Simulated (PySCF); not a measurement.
## Electronic structure of Md(100+) (mendelevium, charge +100) at the UHF level

Configuration: 1s1, 2S determinant. Calculation: PySCF 2.14, in an even-tempered Gaussian basis (16 s from 400 bohr⁻², ratio 2.2; 7 p from 610 bohr⁻², ratio 2.4; 4 d from 1800 bohr⁻², ratio 2.4; 3 f from 2700 bohr⁻², ratio 2.4; 3 g from 4100 bohr⁻², ratio 2.4); scalar relativity by spin-free X2C-1e.

```json
{"Total energy": "-6068.797238 hartree", "One-electron energy": "-6068.7972 hartree", "Hartree (Coulomb) energy": "46.3677 hartree", "Exchange energy": "-46.3677 hartree", "⟨S²⟩": "0.7500", "⟨L²⟩": "0.000", "Sum of ⟨r⟩": "0.01066 bohr", "Sum of ⟨r²⟩": "0.0001675 bohr²"}
```

| shell | electrons | mean orbital energy (hartree) | rms radius, mean of both spins (bohr) |
| --- | --- | --- | --- |
| 1s α | 1 | -6068.79724 | 0.0129 |

Densities and radii are taken from the X2C orbitals without a picture-change correction, which distorts them close to the nucleus.
